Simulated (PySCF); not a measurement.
Molecule: SMILES C1[C@@H](C)OC[C@H](C#N)O1, C6H9NO2.

Bonds (- single, = double, # triple, : aromatic): C1-C2, C2-C3, C3-O4, O4-C5, C5-C6, C6#N7, C5-C8, C8-O9, O9-C2. C1 carries H10, H11, H12; C2 carries H13; C3 carries H14, H15; C5 carries H16; C8 carries H17, H18. Stereochemistry as in C[C@@H]1CO[C@@H](C#N)CO1. H15, H18 are cis to C1 on the ring; H14, H17 are trans to C1 on the ring.

Frames of a GFN2-xTB Langevin trajectory at 200 K; GIAO PBE0/pcSseg-1 shieldings in PySCF 2.14.0 with density-fitted response routines, gas phase, non-relativistic; equivalent atoms averaged within each frame.

References, each an isolated molecule treated in the same way: ¹³C (σ = 186.93 ppm) and ¹H (σ = 31.72 ppm) vs TMS; H2O for ¹⁷O (σ = 336.08 ppm); NH3 for ¹⁵N (σ = 267.73 ppm). The references are static minima.

How do the shifts (ppm) fluctuate along the trajectory?

Answers


```csv
time (fs),C6,C3,C2,C8,C5,C1,O9,O4,N7,H16
optimised geometry,120.5,76.0,75.5,73.8,65.3,18.6,68.8,54.3,311.1,4.20
250,120.4,78.2,74.7,68.2,65.0,18.2,68.4,55.2,309.3,4.75
425,122.8,73.9,74.1,76.9,59.1,17.2,73.1,48.8,316.5,4.45
625,121.4,74.6,74.2,83.1,65.8,20.5,78.9,76.5,320.2,3.45
800,125.2,80.0,81.6,81.8,70.1,20.5,77.0,74.2,318.7,4.41
1000,120.3,85.7,75.8,77.9,72.3,15.9,81.0,76.4,314.3,4.39
mean of frames,122.0,78.5,76.1,77.6,66.5,18.5,75.7,66.2,315.8,4.29
standard deviation,2.1,4.8,3.2,5.9,5.1,2.0,5.0,13.2,4.3,0.49
```

5 frames give an uncertainty of the mean of about the standard deviation over 2.2 at best, since frames this close in time may not be independent; classical motion lacks zero-point vibration, and the reference would need the same averaging.

Cost: 6 timed runs behind this (PBE0/pcSseg-1 NMR shielding; inputs of 18 atoms) took 28 to 37 s of wall time each (median 29 s), on one thread of Arm Neoverse V1 (where recorded). Some hosts were shared with other jobs.
